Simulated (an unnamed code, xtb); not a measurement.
Relative energy of two isomers of C5H6ClN

We compare X, `Cn1ccc(Cl)c1`, a singlet, with Y, `CC(C)=C(Cl)C#N`, a singlet. Both are isolated molecules in the gas phase, relaxed with r2SCAN-D4/def2-SVP.

Q: Which of the two would you expect CCSD(T)/def2-SVP + ΔMP2/def2-TZVPP electronic energies to favour?

A: Structure X; the calculation gives E(Y) − E(X) = +0.194 eV.

How the difference moves with the method:

```json
{"level": "GFN2-xTB", "geometry": "GFN2-xTB", "E(Y) − E(X) (eV)": "+1.508", "departure from the last row (eV)": "+1.314", "job, with rough time for the two": "optimisation"}
{"level": "HF/STO-3G", "geometry": "GFN2-xTB", "E(Y) − E(X) (eV)": "+0.370", "departure from the last row (eV)": "+0.176", "job, with rough time for the two": "single point, 0.34 s"}
{"level": "r2SCAN-D4/def2-SVP//GFN2-xTB", "geometry": "GFN2-xTB", "E(Y) − E(X) (eV)": "+0.600", "departure from the last row (eV)": "+0.406", "job, with rough time for the two": "single point, 3.5 s"}
{"level": "r2SCAN-D4/def2-SVP", "geometry": "r2SCAN-D4/def2-SVP", "E(Y) − E(X) (eV)": "+0.598", "departure from the last row (eV)": "+0.404", "job, with rough time for the two": "optimisation, 43 s"}
{"level": "HF/def2-SVP", "geometry": "r2SCAN-D4/def2-SVP", "E(Y) − E(X) (eV)": "+0.217", "departure from the last row (eV)": "+0.024", "job, with rough time for the two": "part of the CCSD(T) run"}
{"level": "MP2/def2-SVP", "geometry": "r2SCAN-D4/def2-SVP", "E(Y) − E(X) (eV)": "+0.285", "departure from the last row (eV)": "+0.091", "job, with rough time for the two": "part of the CCSD(T) run"}
{"level": "CCSD(T)/def2-SVP", "geometry": "r2SCAN-D4/def2-SVP", "E(Y) − E(X) (eV)": "+0.154", "departure from the last row (eV)": "−0.040", "job, with rough time for the two": "single point"}
{"level": "CCSD(T)/def2-SVP + ΔMP2/def2-TZVPP", "geometry": "r2SCAN-D4/def2-SVP", "E(Y) − E(X) (eV)": "+0.194", "departure from the last row (eV)": "", "job, with rough time for the two": "single point, 53 s"}
```

As drawn, Y has 3 C–C, 1 C=C, 1 C≡N in place of 1 C–N, 2 C∷N, 3 C∷C (∷ is an aromatic bond). Structure X has a 5-membered ring (with an aromatic ring), Y no ring.

None of the levels shown reverses the order. The largest departure from CCSD(T)/def2-SVP + ΔMP2/def2-TZVPP is that of GFN2-xTB, 1.314 eV. A small imaginary or near-zero mode remains, so no thermal terms are given. The last row adds to CCSD(T) the change of the MP2 difference between the two basis sets, here +0.040 eV.

The correlated steps freeze 11 core orbitals. Run with the unnamed code, xtb 6.7.1; the last row on 4 threads of Arm Neoverse V1 on a shared host.

Wall time of the runs with 13 atoms in the input: unnamed code (10 runs), 0.16 to 31 s each. They ran on 4 threads of Arm Neoverse V1. The machines were shared, and the unnamed code was a development build.
